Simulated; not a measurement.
A set of 12 reactions (group exchange), with CCSD(T)/CBS values in kJ/mol:

```csv
reaction,ΔE
`[SiH3][Se]BCl` + `C[SiH3]` → `[SiH3]C[Se][SiH3]` + `BCl`,127.2
`[BH2][AlH][CH2][SiH3]` + CH₄ → `[BH2][AlH2]` + `CC[SiH3]`,73.3
`[OH][GeH2][TeH]` + `O[SiH](O)S` → `O[Si](O)(S)[TeH]` + `[OH][GeH3]`,9.8
`O=C(O)C(F)(F)F` + `Brc1ccccc1` → `O=C(O)c1ccc(Br)cc1` + `FC(F)F`,-51.7
`CCC(CC)C(C)C` + `CCCCCS` → `CCCCCCCS` + `CCCC(C)C`,-0.8
`[OH][Al]([Cl])[Cl]` + `C#CCCC` → `C#[C][Al]([Cl])[Cl]` + `CCCO`,141.1
`[AlH2][CH2][SiH2][SeH]` + `[SH][SnH3]` → `[SH][SnH2][SeH]` + `[AlH2][CH2][SiH3]`,16.5
`OB[SiH](O)F` + `C[SiH](O)Cl` → `O[Si@H](Cl)C[Si@@H](O)F` + `BO`,-55.1
`[CH3][GeH]([CH3])[SiH3]` + `[CH3][AlH][TeH]` → `[SiH3][CH2][AlH][TeH]` + `[CH3][GeH2][CH3]`,3.4
`FC#C[TeH]` + `CC` → `CCC#CF` + H₂Te,-1.2
`N[SiH2]C=S` + `BOC` → `BO[SiH2]N` + `CC=S`,-173.7
`BNB(C)N` + `CCSC` → `CSB(C)N` + `BNCC`,30.4
```

Program: an electronic-structure code. Geometries: PBE0-D4/def2-TZVP. ΔE: electronic, gas phase. CCSD(T)/CBS is the MP2 limit (def2-TZVPP, def2-QZVPP) plus CCSD(T) − MP2 in def2-TZVPP, frozen cores. This one scheme is used for every species. DFT in def2-TZVPP. B3LYP here is the variant with VWN-RPA as its local correlation; programs differ in this. def2 core potentials past Kr. For Br, Ge, Se, Sn, Te outer-core shells are correlated without core-valence functions, which leaves a few kJ/mol of doubt a bond. Scalar relativity is left out up to krypton. Each species was taken in one conformer, which may not be the lowest. Close contacts that the SMILES don't draw, and that count in the energies: Se···Al 2.70 Å in `[AlH2][CH2][SiH2][SeH]`.

Give the mean, mean absolute and largest difference (level minus CCSD(T)/CBS, kJ/mol) for: PBE-D4, r2SCAN-D4, B3LYP-D4, ωB97X-V, ωB97M-V, B2PLYP, PBE, PBE0, B3LYP, HF/def2-TZVPP, SCS-MP2/def2-TZVPP, HF/def2-QZVPP, SCS-MP2/def2-QZVPP, MP2/CBS(def2). (Estimate.)

The program gave:
| level | mean | mean absolute | largest |
| --- | --- | --- | --- |
| PBE-D4 | 2.6 | 5.7 | 14.1 |
| r2SCAN-D4 | 1.8 | 3.4 | 9.4 |
| B3LYP-D4 | -0.4 | 2.6 | 4.7 |
| ωB97X-V | -0.4 | 2.9 | -5.5 |
| ωB97M-V | -0.1 | 2.1 | 6.6 |
| B2PLYP | -0.1 | 3.0 | -6.9 |
| PBE | 3.0 | 7.3 | 16.0 |
| PBE0 | 1.6 | 5.5 | 10.6 |
| B3LYP | 0.2 | 6.0 | 13.4 |
| HF/def2-TZVPP | -5.2 | 9.7 | -22.5 |
| SCS-MP2/def2-TZVPP | -1.0 | 2.3 | -4.0 |
| HF/def2-QZVPP | -5.3 | 10.1 | -24.0 |
| SCS-MP2/def2-QZVPP | -1.1 | 2.7 | -5.3 |
| MP2/CBS(def2) | -0.1 | 4.2 | 9.4 |

The largest T1 diagnostic in the set is 0.016, for `CC=S` (customary mark 0.02).

CCSD(T)/CBS is a level of theory with its own doubt, and the functionals carry their triple-zeta basis error, so these figures describe this set and don't rank the functionals.

Wall-clock times of runs on species here (3 to 26 atoms): PBE-D4/def2-TZVPP single point (48 runs), 0.3 to 8.5 s each on 2 to 6 threads, plus one NVIDIA H100 GPU for 8 of the runs; B97M-V/def2-TZVPP single point (40 runs), 0.9 to 15 s each on 2 to 4 threads, plus one NVIDIA H100 GPU for 4 of the runs; MP2/def2-QZVPP single point (38 runs), 4.4 to 33 s each on 2 to 6 threads, plus one NVIDIA H100 GPU for 8 of the runs; PBE0-D4/def2-TZVP vibrational analysis (37 runs), 1.5 s to 4.2 min each on 2 to 4 threads, plus one NVIDIA H100 GPU for one of the runs. They ran on various AMD EPYC, Arm Neoverse and Intel Xeon processors (where recorded). Some hosts and some GPUs were shared with other jobs. The program was a development build.
